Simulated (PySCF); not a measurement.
**Optical rotation: SMILES C[Se]C(C)=C=CF, C₅H₇FSe**

Geometry:
| atom | x (Å) | y (Å) | z (Å) |
| --- | --- | --- | --- |
| C1 | 2.273 | 0.238 | 0.292 |
| Se2 | 1.314 | -1.363 | -0.211 |
| C3 | -0.458 | -0.645 | -0.204 |
| C4 | -1.507 | -1.630 | -0.631 |
| C5 | -0.699 | 0.601 | 0.133 |
| C6 | -0.929 | 1.831 | 0.513 |
| F7 | -0.928 | 2.877 | -0.326 |
| H8 | 1.967 | 0.567 | 1.293 |
| H9 | 2.083 | 1.035 | -0.439 |
| H10 | 3.341 | -0.021 | 0.295 |
| H11 | -1.350 | -1.928 | -1.680 |
| H12 | -2.511 | -1.194 | -0.536 |
| H13 | -1.457 | -2.542 | -0.015 |
| H14 | -1.150 | 2.132 | 1.543 |

The calculation used TDDFT CAM-B3LYP/aug-cc-pVDZ circular dichroism and optical rotation, one conformer, gas phase (PySCF 2.14.0). Geometry: PBE0-D3(BJ)/def2-SVP.

The calculation is non-relativistic, which matters for the atoms heavier than Zn. No stereocentre is labelled: unless the shape is locked (an allene, a helicene, a hindered biaryl), the mirror image is equally populated and a measured rotation or CD is zero.

Task: What is the specific rotation at 633, 589.3, 546, 436, 405, 365, 355 nm?

Result: [α] in deg dm⁻¹ (g/mL)⁻¹:
| λ (nm) | origin-invariant length gauge | modified velocity gauge | length gauge (centre of mass) | isotropic polarisability (au) |
| --- | --- | --- | --- | --- |
| 633 | +107.0 | +105.5 | +105.0 | 100.1 |
| 589.3 | +128.0 | +126.2 | +125.6 | 100.7 |
| 546 | +156.1 | +153.8 | +153.3 | 101.6 |
| 436 | +300.6 | +296.0 | +295.6 | 105.1 |
| 405 | +386.1 | +380.1 | +380.0 | 106.8 |
| 365 | +579.6 | +570.4 | +571.2 | 110.0 |
| 355 | +656.0 | +645.6 | +646.8 | 111.1 |

Task: And for the mirror image at 589.3 nm?

Result: -128.0 deg dm⁻¹ (g/mL)⁻¹ (origin-invariant length gauge): the same size and the opposite sign.

Task: What is the molar rotation [Φ] = [α]·M/100 of the geometry above at 589.3 nm?

Result: With M = 165.08 g/mol, +211.3 deg cm² dmol⁻¹ (origin-invariant length gauge).

The first excitation lies at 4.47 eV (277 nm) with R = +2.7 × 10⁻⁴⁰ esu² cm² (velocity form).

Timing: the PySCF run behind this (14 atoms in its input) took 88 s of wall time on one thread of AMD EPYC 7R13, with a peak memory of 1.2 GiB. The host was shared, so the time is rough.
